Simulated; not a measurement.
Reactions of C$_{2}$H$_{8}$FNSi, SMILES `C[SiH](F)CN`.

Computed with an electronic-structure code on PBE0-D4/def2-TZVP structures; ΔE is electronic, products minus reactants. CBS: MP2 limit from def2 TZ/QZ plus the TZ coupled-cluster correction, frozen cores. This one scheme is used for every species. DFT in def2-TZVPP. For Ga, Ge outer-core shells are correlated without core-valence functions, which leaves a few kJ/mol of doubt a bond. Scalar relativity is left out up to krypton. One conformer a species, not always the lowest.

| reaction | ωB97X-V (kJ/mol) | PBE0-D4 (kJ/mol) | CCSD(T)/CBS(def2) (kJ/mol) |
| --- | --- | --- | --- |
| `C[SiH](F)CN` + `[OH][Ga]([OH])[Cl]` → `C[O][Ga]([OH])[Cl]` + `NC[SiH2]F` | 108 | 113 | 113 |
| `C[SiH](F)CN` + `CO[Si](F)(S)Cl` → `CO[Si](F)(Cl)SC` + `NC[SiH2]F` | 63 | 65 | 65 |
| `C[SiH](F)CN` + PH₃ → `C[SiH](F)P` + CH₃NH₂ | -22 | -29 | -24 |
| `C[SiH](F)CN` + `[OH][GeH3]` → `NC[O][GeH3]` + `C[SiH2]F` | 43 | 47 | 48 |
| `C[SiH](F)CN` + H₂S → `C[SiH](F)CS` + NH₃ | -36 | -40 | -41 |
| `C[SiH](F)CN` + `CCS` → `CCSCN` + `C[SiH2]F` | 27 | 27 | 27 |
| `C[SiH](F)CN` + `BO` → `BO[SiH](C)F` + CH₃NH₂ | -110 | -104 | -114 |

Largest T1 diagnostic: 0.014, for `BO`.

Wall times of runs on species here: PBE0-D4/def2-TZVP vibrational analysis (11 runs), 2.9 s to 2.9 min each. They ran on 2 to 4 threads of various AMD EPYC, Arm Neoverse and Intel Xeon processors (where recorded). Some shared hosts; development build.
